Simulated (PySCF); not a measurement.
CCl₄ (SMILES ClC(Cl)(Cl)Cl), singlet, at a GFN2-xTB geometry.

The PySCF input:
```python
from pyscf import gto, scf, dft

mol = gto.Mole()
mol.atom = '''
    C     0.000000   -0.000000    0.000000
    Cl    1.000888    1.009715    1.052642
    Cl   -1.039192   -1.034554    0.989512
    Cl   -1.003111    1.032796   -1.027840
    Cl    1.041415   -1.007957   -1.014314
'''
mol.basis = 'sto-3g'
mol.charge = 0
mol.spin = 0
mol.verbose = 4
mol.build()

mf = dft.RKS(mol)
mf.xc = 'lda,vwn'
mf.kernel()
```

**Question.** What does this run give for the nuclear repulsion energy, total energy, Mulliken (on the basis functions themselves) charges in atom order?

**Answer.** 
| Quantity | Result |
|---|---|
| nuclear repulsion energy | 439.6912 Eh |
| total energy | -1851.9176 Eh |
| Mulliken (on the basis functions themselves) charges in atom order | C1 0.05, Cl2 -0.01, Cl3 -0.01, Cl4 -0.01, Cl5 -0.01 |
